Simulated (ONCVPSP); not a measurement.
**curium (Cm): ONCV pseudisation with PBE, scalar-relativistic reference atom.**

ONCVPSP 4.0.1 input, shortened (lines: element, Z, core and valence counts, functional; n l f; lmax; l rc ep ncon nbas qcut; lloc lpopt rc5 dvloc0; l nproj debl; icmod fcfact rcfact), PBE, scalar-relativistic:

```
  Cm 96.00   14    4        4      upf
    1    0    2.00
    2    0    2.00
    2    1    6.00
    3    0    2.00
    3    1    6.00
    3    2   10.00
    4    0    2.00
    4    1    6.00
    4    2   10.00
    4    3   14.00
    5    0    2.00
    5    1    6.00
    5    2   10.00
    5    3    7.00
    6    0    2.00
    6    1    6.00
    6    2    1.00
    7    0    2.00
    2
    0    1.85    0.00    5    8    6.20
    1    1.85    0.00    3    7    4.30
    2    2.85    0.00    4    8    3.30
    4    5    1.30    6.00
    0    2    3.90
    1    2    3.30
    2    2    1.20
    1    0.55    0.00
```

All-electron outer shells of the reference configuration (PBE, scalar-relativistic, ld1.x):

```json
{"shell": "6s", "level (eV)": "-56.05", "outermost node (bohr)": "0.72", "outermost maximum (bohr)": "1.23"}
{"shell": "6p", "level (eV)": "-25.95", "outermost node (bohr)": "0.82", "outermost maximum (bohr)": "1.49"}
{"shell": "5f", "level (eV)": "-6.80", "outermost node (bohr)": "0.40", "outermost maximum (bohr)": "0.91"}
{"shell": "7s", "level (eV)": "-4.53", "outermost node (bohr)": "1.60", "outermost maximum (bohr)": "3.23"}
{"shell": "6d", "level (eV)": "-2.01", "outermost node (bohr)": "0.98", "outermost maximum (bohr)": "2.25"}
```

Problem. Does the generator finish with these settings?

Solution. No. ONCVPSP 4.0.1 stopped with "ERROR pspot: first pseudo wave function has node, program will stop": the optimised pseudo-wave of the first projector has a node, so the radial equation cannot be inverted for a potential. It happened in the s channel.

Run time: the ONCVPSP run behind this lasted 0.35 s of wall time on one thread (processor not recorded).
